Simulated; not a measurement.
All-electron atom: neutral moscovium in [Rn] 5f14 6d10 7s2 7p3 (a chosen configuration; the ground configuration is not known). Calculated with a radial shooting solver on a logarithmic mesh with Libxc functionals: non-relativistic Kohn-Sham, PBE, spin-polarised, spherical densities, point nucleus; open shells are filled with parallel spins first (spin-orbit coupling, left out, can overturn this in heavy ions); relativity is left out, which matters for an element this heavy.

Local quantities along the radius. ELF = 1/(1 + alpha^2) is the electron localisation function; alpha = (tau - tau_W)/tau_unif compares the Pauli kinetic energy density with that of the uniform gas (summed over spins); 4 pi r^2 rho is in e/bohr.

r (bohr)	ELF	alpha	4 pi r^2 rho
0.001349	0.999	0.03203	18.55
0.001583	0.999	0.03444	24.21
0.001858	0.999	0.03751	31.30
0.002198	0.998	0.04169	40.51
0.002579	0.998	0.04695	51.12
0.003027	0.997	0.05398	63.55
0.003552	0.996	0.06358	77.63
0.004168	0.994	0.07702	92.91
0.004892	0.991	0.09635	108.6
0.005787	0.984	0.1268	124.3
0.006791	0.971	0.1717	137.1
0.007969	0.944	0.2425	146.1
0.009352	0.887	0.3561	150.5
0.01097	0.776	0.5365	150.1
0.01288	0.608	0.8033	146.4
0.01511	0.440	1.127	142.6
0.01788	0.346	1.374	143.0
0.02098	0.357	1.342	151.7
0.02462	0.455	1.093	169.6
0.02889	0.590	0.8337	192.8
0.0339	0.681	0.6844	213.6
0.03979	0.690	0.6696	223.1
0.04707	0.605	0.8076	217.6
0.05523	0.471	1.060	204.9
0.06481	0.397	1.231	198.7
0.07606	0.454	1.097	207.6
0.08926	0.584	0.8441	223.9
0.1047	0.649	0.7346	227.5
0.1239	0.568	0.8722	206.4
0.1454	0.408	1.204	179.0
0.1706	0.394	1.241	170.8
0.2002	0.563	0.8804	181.3
0.235	0.697	0.6594	178.8
0.2758	0.647	0.7388	143.0
0.3262	0.353	1.355	94.49
0.3828	0.265	1.667	75.20
0.4492	0.542	0.9188	81.76
0.5272	0.714	0.6332	84.11
0.6186	0.646	0.7404	67.64
0.726	0.429	1.153	45.25
0.852	0.330	1.425	31.52
1.008	0.503	0.9936	26.06
1.183	0.672	0.6985	21.93
1.388	0.655	0.7265	15.99
1.629	0.491	1.018	10.05
1.911	0.321	1.453	5.988
2.243	0.314	1.480	3.863
2.653	0.514	0.9731	2.755
3.114	0.723	0.6191	2.011
3.654	0.788	0.5183	1.321
4.288	0.736	0.5989	0.7368
5.032	0.569	0.8712	0.3417
5.905	0.315	1.476	0.1318
6.985	0.103	2.953	0.03921
8.197	0.022	6.692	0.009665
9.619	0.003	18.37	0.001779
11.29	0.000	63.10	0.0002342

On this mesh the ELF has minima near r = 0.018, 0.065, 0.17, 0.38, 0.85, 2.2 bohr, which separate the shells, and maxima near 0.040 (0.69), 0.10 (0.65), 0.23 (0.70), 0.53 (0.71), 1.2 (0.67), 3.7 (0.79).

Cost: the calculation behind this took 0.39 s of wall time on one thread (processor not recorded).
